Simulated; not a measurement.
Trial structure: Be(Me) (intended: SMILES [Be][CH3]), all coordinates scaled by 0.88.

```xyz
5

Be    -1.0357    -0.6121    -0.8169
C      0.0562     0.0339     0.0451
H      0.5670    -0.6055     0.5456
H     -0.2874     0.6531     0.6929
H      0.6999     0.5306    -0.4667
```
Charge 0, spin multiplicity 2.

Problem. Where does a relaxation with CAM-B3LYP/def2-TZVP, unrestricted as run take it?

Solution. After 6 energy evaluations the energy has fallen by 135.0 kJ/mol and the intended bonds are there. The end point (C3v): minimum.

Final geometry:
```xyz
5

Be    -1.1287    -0.6653    -0.8904
C      0.0690     0.0406     0.0544
H      0.6322    -0.7124     0.6130
H     -0.3560     0.7390     0.7810
H      0.7835     0.5980    -0.5580
```

At the end point <S²> = 0.75. Bonds are judged by distance (1.2 times the sum of covalent radii, 1.32 for bridging hydrogen, 1.5 where pieces are held stiffly; atoms across a flat four-ring of two O, N, S or halogen bridges, and doubly bridged s-block atoms, are not joined).
